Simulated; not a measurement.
Effect of the nuclear size on the einsteinium ion Es+, [Rn] 5f11 7s1. Method: Dirac Kohn-Sham, BLYP, spin-unpolarised, spherical densities, finite nucleus; open shells fill j = l - 1/2 first; Fermi nuclear charge, rms radius 5.85 fm; computed with a radial shooting solver on a logarithmic mesh with Libxc functionals. The rms radius is varied about that value; shifts are against it.

| rms radius (fm) | total energy shift (eV) | density at nucleus (e/bohr^3) | 1s1/2 shift (meV) | 2s1/2 shift (meV) | 5p1/2 shift (meV) | 6s1/2 shift (meV) | 6p1/2 shift (meV) | 7s1/2 shift (meV) | 7p1/2 (empty) shift (meV) |
|---|---|---|---|---|---|---|---|---|---|
| 4.7155 | -260 | 1.296e+07 | -98100 | -17900 | -27.9 | -62.1 | -2.65 | -5.34 | 0.626 |
| 5.5872 | -61.9 | 1.156e+07 | -23400 | -4260 | -6.68 | -14.8 | -0.636 | -1.27 | 0.149 |
| 5.8505 | 0 | 1.121e+07 | 0.000 | 0.000 | 0.000 | 0.000 | 0.000 | 0.000 | 0.000 |
| 6.1547 | 72.6 | 1.083e+07 | 27400 | 5000 | 7.86 | 17.3 | 0.750 | 1.49 | -0.174 |
| 7.2605 | 346 | 9.679e+06 | 131000 | 23800 | 37.7 | 82.6 | 3.61 | 7.10 | -0.827 |

Slopes of the eigenvalues against <r^2> in GHz/fm^2, as finite differences over the two radii next to the reference (eigenvalue slopes, not the field-shift constants of lines): 1s1/2 1840000, 2s1/2 336000, 5p1/2 528, 6s1/2 1170, 6p1/2 50.3, 7s1/2 100, 7p1/2 (empty) -11.7.

Cost: 5 timed runs behind this needed 0.29 to 0.31 s of wall time each (median 0.3 s), on one thread (processor not recorded).
